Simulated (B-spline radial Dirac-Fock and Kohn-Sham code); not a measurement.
Level of theory: Dirac-Fock ΔSCF + Breit + QED; a radial B-spline solver. Free neutral atoms.

Question: Order these X-ray lines by photon energy, lowest first.
A. Ga Lβ1
B. Eu Mγ
C. Hg Mζ1
D. Yb Mζ1
E. Tc Lβ1
F. Rn Mβ

Answer: A (1126.8 eV), D (1176.8 eV), B (1343.9 eV), C (1714.3 eV), E (2538.2 eV), F (2784.6 eV).

Values without a named source are computed, but for edge energies of neutral atoms, which are taken from tables.
